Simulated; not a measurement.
Results of a calculation; reference values are marked as such.
Ra2+, configuration [Rn] (the NIST ground configuration).

Code: a radial shooting solver on a logarithmic mesh with Libxc functionals. Model: non-relativistic Kohn-Sham, exchange-only B88, spin-polarised, spherical densities, point nucleus; relativity is left out, which matters for an element this heavy.

Energy parts (hartree):
| part | energy |
|---|---|
| total | -23093.8654 |
| kinetic | 23093.8654 |
| electron-nucleus | -54794.2407 |
| Hartree | 9007.6507 |
| exchange | -401.1406 |

Orbitals (lengths in bohr, moments of r in powers of bohr):
\begin{tabular}{lrrrr}
orbital & occ. & eigenvalue (hartree) & <r^2> & <r> \\ \hline
1s & 2 & -3365.485 & 0.0003947 & 0.01719 \\
2s & 2 & -577.7980 & 0.006084 & 0.07207 \\
2p & 6 & -558.0769 & 0.004473 & 0.06081 \\
3s & 2 & -143.0686 & 0.03695 & 0.1802 \\
3p & 6 & -133.5227 & 0.03379 & 0.1710 \\
3d & 10 & -115.6866 & 0.02569 & 0.1485 \\
4s & 2 & -34.93274 & 0.1694 & 0.3881 \\
4p & 6 & -30.61082 & 0.1710 & 0.3886 \\
4d & 10 & -22.57901 & 0.1725 & 0.3874 \\
4f & 14 & -11.53477 & 0.1702 & 0.3806 \\
5s & 2 & -7.51145 & 0.7518 & 0.8206 \\
5p & 6 & -5.91607 & 0.8346 & 0.8626 \\
5d & 10 & -3.18512 & 1.103 & 0.9852 \\
6s & 2 & -1.41534 & 3.922 & 1.875 \\
6p & 6 & -0.99776 & 5.077 & 2.127 \\
\end{tabular}

The highest occupied level is 6p at -27.150 eV. The density falls to 0.001 e/bohr^3 at r = 4.02 bohr.

The calculation behind this took 0.32 s (wall time) on one thread (processor not recorded).
